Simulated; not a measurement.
Reaction (ligand exchange at the Sn–O bond): `[SiH3][O][SnH3]` + `N=C=O` → `O=C=[N][SnH3]` + `O[SiH3]`

Isolated molecules relaxed with PBE0-D4/def2-TZVP; ΔE leaves out vibrations. CBS: MP2 limit from def2 TZ/QZ plus the TZ coupled-cluster correction, frozen cores. This one scheme is used for every species. DFT in def2-TZVPP. HSE06 is defined as in plane-wave codes. def2 core potentials past Kr. For Sn outer-core shells are correlated without core-valence functions, which leaves a few kJ/mol of doubt a bond. Each species was taken in one conformer, which may not be the lowest.

```
             level  ΔE (kJ/mol)  difference from CCSD(T)/CBS
       LDA (SPW92)        -10.0                          2.0
         revPBE-D4         -9.3                          2.7
           ωB97M-V        -12.6                         -0.6
              BLYP         -7.9                          4.1
              PBE0        -15.0                         -3.0
           r2SCANh        -11.1                          0.9
             HSE06        -15.1                         -3.1
       HF/def2-SVP        -19.0                         -7.0
CCSD(T)/def2-TZVPP        -15.3                         -3.3
    CCSD/CBS(def2)        -13.3                         -1.3
       CCSD(T)/CBS        -12.0                            0
```

Largest T1 diagnostic among the species: 0.018.

From r2SCAN to r2SCAN0 (25 % exact exchange), in def2-TZVPP and without D4, ΔE moves by −4.8 kJ/mol. Leaving LDA and LC-ωPBE aside and taking each functional with its dispersion term where it has one, the values, not all of them listed here, spread over 12.2 kJ/mol, from PBE-QIDH to BLYP-D4.

CCSD(T)/CBS has its own doubt, a few kJ/mol and more with outer-core shells, so smaller differences from it don't rank the levels.

Wall-clock times of runs on species here (4 to 9 atoms): BLYP-D4/def2-TZVPP single point (4 runs), 0.9 to 2.2 s each; PBE-D4/def2-TZVPP single point (4 runs), 1.1 to 2.5 s each; CCSD(T)/def2-SVP single point (4 runs), 0.4 to 3.3 s each; B97M-V/def2-TZVPP single point (4 runs), 3.5 to 8 s each; PBE0-D4/def2-TZVP relaxation (4 runs), 6 to 27 s each; PBE0-D4/def2-TZVP vibrational analysis (4 runs), 16 s to 1.7 min each. They ran on 2 to 4 threads of Arm Neoverse V2 (where recorded). Some hosts were shared with other jobs. The program was a development build.
